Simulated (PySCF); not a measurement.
Calculation: PySCF with B3LYP-D3(BJ)/def2-TZVP. All species are isolated molecules in the gas phase. B3LYP has the VWN-RPA correlation part, as in Gaussian. Excitations are Tamm–Dancoff values on a coarser integration grid. The basis has no diffuse functions, so Rydberg states are missing or too high.

Reference species (SMILES): `C/C(Cl)=C\Cl` (neutral, multiplicity 1).

- T1 excitation (TDA): 3.98 eV
- HOMO–LUMO gap: 6.37 eV

Changed species: `ClC(=CC)Cl`.

Problem. What does the change do to the T1 excitation (TDA) and HOMO–LUMO gap?

Solution. the T1 excitation (TDA) goes up by 0.07 eV, to 4.05 eV; the HOMO–LUMO gap rises by 0.15 eV, to 6.52 eV.
